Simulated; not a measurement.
Computed with an electronic-structure code on PBE0-D4/def2-TZVP structures; ΔE is electronic, products minus reactants. CBS: MP2 limit from def2 TZ/QZ plus the TZ coupled-cluster correction, frozen cores. This one scheme is used for every species. Functionals use def2-TZVPP. B3LYP here is the variant with VWN-RPA as its local correlation; programs differ in this. HSE06 is defined as in plane-wave codes. Triplets are unrestricted, without spin–orbit coupling. One conformer a species, not always the lowest.

Reaction (formal loss of a carbene): `CB(O)[SiH2][AlH2]` → `[CH2]` (triplet) + `OB[SiH2][AlH2]`

```tsv
level	ΔE (eV)	difference from CCSD(T)/CBS
LDA (SPW92)	5.87	0.81
HSE06-D4	5.07	0.01
ωB97X-V	5.16	0.10
PBE-QIDH	5.03	-0.03
PBE	5.08	0.02
revPBE	4.81	-0.25
r2SCAN	4.86	-0.20
B3LYP	4.87	-0.19
r2SCAN0	4.80	-0.26
BHLYP	4.77	-0.29
MP2/def2-SVP	4.96	-0.10
CCSD/def2-SVP	4.75	-0.31
CCSD/def2-TZVPP	4.81	-0.25
CCSD(T)/def2-TZVPP	4.93	-0.13
SCS-MP2/def2-QZVPP	5.13	0.07
CCSD/CBS(def2)	4.93	-0.13
CCSD(T)/CBS	5.06	0
```

Largest T1 diagnostic among the species: 0.015.

From PBE to PBE0 (25 % exact exchange), in def2-TZVPP and without D4, ΔE moves by −0.09 eV. The D4 term adds +0.12 eV with B3LYP and +0.07 eV with PBE0; it sums over pairs of atoms, weighted by their polarisabilities, and B3LYP, whose exchange is more repulsive, gets the larger term.

CCSD(T)/CBS has its own doubt, a few kJ/mol and more with outer-core shells, so smaller differences from it don't rank the levels.

Wall-clock times of runs on species here (3 to 13 atoms): PBE0-D4/def2-TZVPP single point (3 runs), 0.5 to 3.6 s each; wB97X-V/def2-TZVPP single point (3 runs), 0.96 to 10 s each; PBE0-D4/def2-TZVP relaxation (3 runs), 2.4 to 94 s each; PBE0-D4/def2-TZVP vibrational analysis (3 runs), 1.9 s to 3.4 min each. They ran on 2 to 4 threads of various AMD EPYC and Arm Neoverse processors. The hosts were shared, and the program was a development build.
